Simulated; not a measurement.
Results of a calculation; reference values are marked as such.
Task: These are the eigenvalues of the occupied orbitals of an atom or ion with whole-number occupations (eV). Level of theory: scalar-relativistic Kohn-Sham, PBE, spin-polarised, spherical densities, point nucleus (a radial shooting solver on a logarithmic mesh with Libxc functionals).

1s up: -209200.0
1s down: -209200.0
2s up: -43223.77
2s down: -43223.76
2p up: -31406.34
2p down: -31406.32
3s up: -11654.29
3s down: -11654.28
3p up: -8523.579
3p down: -8523.567
3d up: -6808.186
3d down: -6808.176
4s up: -3379.417
4s down: -3379.401
4p up: -2371.814
4p down: -2371.798
4d up: -1720.072
4d down: -1720.056
4f up: -1128.936
4f down: -1128.920
5s up: -905.4505
5s down: -905.4205
5p up: -569.0777
5p down: -569.0509
5d up: -329.1897
5d down: -329.1549
6s up: -179.1483
6s down: -179.0676
5f up: -111.4646
5f down: -111.4159
6p up: -85.5021
6p down: -85.4352
6d up: -21.5683
6d down: -21.2215
7s up: -19.1721
7s down: -18.0961
7p up: -4.7705

Which element is it, and in what charge state? The configuration may be excited. Open shells, if any, are filled with parallel spins first.

Result: Z = 115, moscovium, charge 0: Mc in [Rn] 5f14 6d10 7s2 7p3. The list shows which subshells hold electrons but not how many an open one holds; the 1s level, -7688 hartree, gives Z - s = 124.0 by -(Z - s)^2/2, which with screening and relativity narrows Z to a few neighbours, and the depths of the outer levels then fix element, charge and occupations together.

Time and hardware: the calculation behind this took 0.49 s (wall time) on one thread (processor not recorded).
